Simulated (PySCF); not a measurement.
Input for PySCF:
```python
from pyscf import gto, scf, mcscf
import numpy

mol = gto.M(
    atom='''
C    -3.036264   -1.150661    0.432789
C    -1.768915   -1.020177   -0.395726
O    -0.701339   -0.654522    0.446717
Si    0.714352    0.049846    0.165588
C     2.058654   -1.066777   -0.556195
F     1.127089    0.461722    1.661494
Cl    0.492497    1.734939   -0.910988
H    -4.527928   -1.684329   -0.713134
H    -2.895775   -1.896987    1.209813
H    -3.269617   -0.199971    0.904283
H    -1.524218   -1.974633   -0.875971
H    -1.897912   -0.261997   -1.176111
H     3.021488   -0.564650   -0.571903
H     2.168654   -1.965715    0.044072
H     1.835040   -1.374328   -1.574162
''',
    basis='sto-3g',
    charge=0,
    spin=0,
    verbose=4,
)

mf = scf.RHF(mol)
mf.kernel()
mc = mcscf.CASSCF(mf, 5, 4)
mc.fix_spin_(ss=0.0)
mc = mc.newton()
mc.kernel()
occ = numpy.linalg.eigvalsh(mc.fcisolver.make_rdm1(mc.ci, mc.ncas, mc.nelecas))[::-1]
ss = mc.fcisolver.spin_square(mc.ci, mc.ncas, mc.nelecas)[0]
print('natural occupations', occ.round(4), ' <S^2>', round(ss, 4))
```

Q: What is the computed natural occupations of the active orbitals (PySCF with CASSCF(4,5)/STO-3G)?

A: 1.98, 1.72, 0.28, 0.02, 0.00

Q: Predict the SCF-reference HOMO energy from CASSCF(4,5)/STO-3G.

A: -8.36 eV

Q: What is the computed SCF-reference dipole moment (CASSCF(4,5)/STO-3G)?

A: 2.63 D

Q: Estimate the SCF-reference Mulliken (on the basis functions themselves) charges in atom order that CASSCF(4,5)/STO-3G returns for this input.

A: C1 -0.09, C2 0.02, O3 -0.48, Si4 1.23, C5 -0.38, F6 -0.32, Cl7 -0.42, H8 -0.03, H9 0.07, H10 0.07, H11 0.05, H12 0.06, H13 0.07, H14 0.07, H15 0.07

Q: What is the computed total energy (CASSCF(4,5)/STO-3G)?

A: -1028.9559 Eh
